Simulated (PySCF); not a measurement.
A GIAO shielding run with PySCF 2.14 (density fitting, non-relativistic, gas phase) on `InChI=1S/C2H5GeN2P/c4-1-2-5-3-6/h2H,3,6H2/b5-2-`:

```
$ OMP_NUM_THREADS=1 python probes_run.py task.json out

{"job": {"kind": "nmr", "xc": "mPW1PW91", "basis": "pcSseg-1", "pop": false}, "charge": 0, "multiplicity": 1}
N      0.876702    -2.720148    -0.737743
C      1.334237    -1.729781    -0.345637
C      1.916820    -0.474307     0.107499
N      1.289227     0.598660     0.328674
Ge    -0.556853     0.878590     0.144559
P     -1.838260    -1.009498     0.608300
H      3.014039    -0.517540     0.237583
H     -0.871317     1.951648     1.196821
H     -0.716864     1.452691    -1.274947
H     -1.940249    -1.422144    -0.752633
H     -3.029853    -0.217564     0.559544
```

Hardware: 1 thread of an Arm Neoverse V1, shared host.

(1) How large is the calculation?

(2) How long does it take, and how much memory does it need?

(3) And these other runs on the same molecule and hardware: GIAO shielding at B3LYP/pcSseg-1; GIAO shielding at B97-D/pcSseg-1; GIAO shielding at BLYP/pcSseg-1; GIAO shielding at BP86/pcSseg-1; GIAO shielding at HF/pcSseg-1; GIAO shielding at KT2/pcSseg-1?

## Answers

(1) 78 electrons, 158 basis functions and 909 auxiliary functions.

(2) 15 s of wall time, with 13 SCF cycles and 5 response iterations; peak memory 0.85 GiB. Times on a shared host scatter by some tens of per cent.

(3) B3LYP/pcSseg-1: 158 functions, 17 s; B97-D/pcSseg-1: 158 functions, 23 s; BLYP/pcSseg-1: 158 functions, 23 s; BP86/pcSseg-1: 158 functions, 23 s; HF/pcSseg-1: 158 functions, 11 s; KT2/pcSseg-1: 158 functions, 23 s.
